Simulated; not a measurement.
Start from `[CH3][Ga]([Cl])[I]` and change one atom or group to get `[CH3][Ga]([Cl])[Cl]`.

PBE0-D4/def2-TZVP geometries, multiplicity 1.

Elements past krypton have def2 core potentials. Scalar relativity is left out up to krypton.

```json
{"property": "LUMO energy (PBE0/def2-TZVPP) / eV", "`[CH3][Ga]([Cl])[I]`": "-1.42"}
{"property": "HOMO energy (PBE0/def2-TZVPP) / eV", "`[CH3][Ga]([Cl])[I]`": "-7.73"}
{"property": "HOMO–LUMO gap (PBE/def2-TZVPP) / eV", "`[CH3][Ga]([Cl])[I]`": "4.41"}
{"property": "HOMO energy (ωB97M-V/def2-TZVPP) / eV", "`[CH3][Ga]([Cl])[I]`": "-9.85"}
{"property": "size of the dipole moment (PBE/def2-TZVPP) / D", "`[CH3][Ga]([Cl])[I]`": "2.39"}
{"property": "size of the dipole moment (ωB97M-V/def2-TZVPP) / D", "`[CH3][Ga]([Cl])[I]`": "2.45"}
```

(1) Give the same properties after the change, and the shifts. (Best estimate.)

Results:

(1) Computed: 
```
                                          property  `[CH3][Ga]([Cl])[Cl]`  shift
                LUMO energy (PBE0/def2-TZVPP) / eV                  -1.19   0.23
                HOMO energy (PBE0/def2-TZVPP) / eV                  -8.79  -1.06
               HOMO–LUMO gap (PBE/def2-TZVPP) / eV                   5.48   1.07
             HOMO energy (ωB97M-V/def2-TZVPP) / eV                 -10.97  -1.12
    size of the dipole moment (PBE/def2-TZVPP) / D                   2.71   0.32
size of the dipole moment (ωB97M-V/def2-TZVPP) / D                   2.75   0.30
```

With PBE0 the HOMO falls by 1.06 eV and the LUMO rises by 0.23 eV, so the gap widens by about 1.29 eV. PBE moves the HOMO by -0.88 eV and ωB97M-V by -1.12 eV. Dipoles are sizes alone; their direction can turn.

Spin–orbit coupling is left out; it splits and shifts lone-pair levels of the heavy atoms by tenths of an eV.

Positive LUMOs are unbound, so they and the gaps depend on the basis.

Wall times of runs on species here (7 atoms): PBE0-D4/def2-TZVPP single point (2 runs), 2.9 to 11 s each; B97M-V/def2-TZVPP single point (2 runs), 6.5 to 23 s each; wB97M-V/def2-TZVPP single point (2 runs), 10 to 26 s each; PBE0-D4/def2-TZVP relaxation (2 runs), 17 to 43 s each; PBE0-D4/def2-TZVP vibrational analysis (2 runs), 87 s to 4.1 min each. They ran on 2 to 4 threads of Arm Neoverse V1 (where recorded). Some hosts were shared, and the program was a development build.
